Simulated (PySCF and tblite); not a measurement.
5 regioisomers of C5H6BrNS:

| isomer | SMILES |
| --- | --- |
| A | [CH3:1][CH2:2][c:3]1[cH:4][c:5]([Br:6])[n:7][s:8]1 |
| B | [CH3:1][CH2:2][c:3]1[cH:4][c:5]([Br:6])[s:7][n:8]1 |
| C | [CH3:1][CH2:2][c:3]1[n:4][s:5][cH:6][c:7]1[Br:8] |
| D | [CH3:1][CH2:2][c:3]1[cH:4][s:5][n:6][c:7]1[Br:8] |
| E | [CH3:1][CH2:2][c:3]1[s:4][n:5][cH:6][c:7]1[Br:8] |

Protocol: conformer search, at most 3 conformers an isomer, GFN2-xTB geometries, energies PBE0/pcSseg-1 (D3(BJ) added where defined), GIAO shieldings PBE0/pcSseg-1, weights at 298.15 K with GFN2-xTB thermal terms. Programs: PySCF with density fitting and tblite.

**Question.** What shifts does each isomer give (ppm)?

**Answer.** 
A: ¹H (against TMS): 6.96 (H4, 1H), 2.99 (H2, 2H), 1.35 (H1, 3H). ¹³C (against TMS): 186.9 (C3), 158.3 (C5), 128.0 (C4), 27.0 (C2), 22.6 (C1). ¹⁵N (against NH3): 330.9 (N7).

B: ¹H (against TMS): 7.19 (H4, 1H), 2.96 (H2, 2H), 1.29 (H1, 3H). ¹³C (against TMS): 176.3 (C3), 167.4 (C5), 130.4 (C4), 32.2 (C2), 18.3 (C1). ¹⁵N (against NH3): 338.6 (N8).

C: ¹H (against TMS): 8.35 (H6, 1H), 3.02 (H2, 2H), 1.48 (H1, 3H). ¹³C (against TMS): 173.2 (C3), 156.6 (C6), 129.3 (C7), 29.6 (C2), 14.0 (C1). ¹⁵N (against NH3): 328.9 (N4).

D: ¹H (against TMS): 8.10 (H4, 1H), 2.89 (H2, 2H), 1.36 (H1, 3H). ¹³C (against TMS): 160.1 (C7), 153.6 (C4), 145.3 (C3), 25.8 (C2), 16.7 (C1). ¹⁵N (against NH3): 337.1 (N6).

E: ¹H (against TMS): 8.28 (H6, 1H), 3.03 (H2, 2H), 1.26 (H1, 3H). ¹³C (against TMS): 178.7 (C3), 161.7 (C6), 127.1 (C7), 25.0 (C2), 19.5 (C1). ¹⁵N (against NH3): 337.7 (N5).

Spin–orbit effects of the heavy atoms on shieldings are missing. At a carbon that bears Br the missing effect is some 10 ppm, beside I tens of ppm. Unscaled ¹⁵N shifts at such levels can be off by tens of ppm; differences between conformers or isomers are more reliable. Shifts are unscaled: against experiment ¹³C can be off by 15 ppm or more and ¹H by 0.8 ppm. The search found a single conformer for at least one isomer; other rotamers may be missing.


¹⁵N shifts are against a computed isolated NH3 molecule, about 20 ppm from the liquid.

The calculation behind this (14 atoms in its input) took 3.7 min of wall time on one thread of AMD EPYC 7R43, with a peak memory of 1 GiB. The host was shared, so the time is rough.
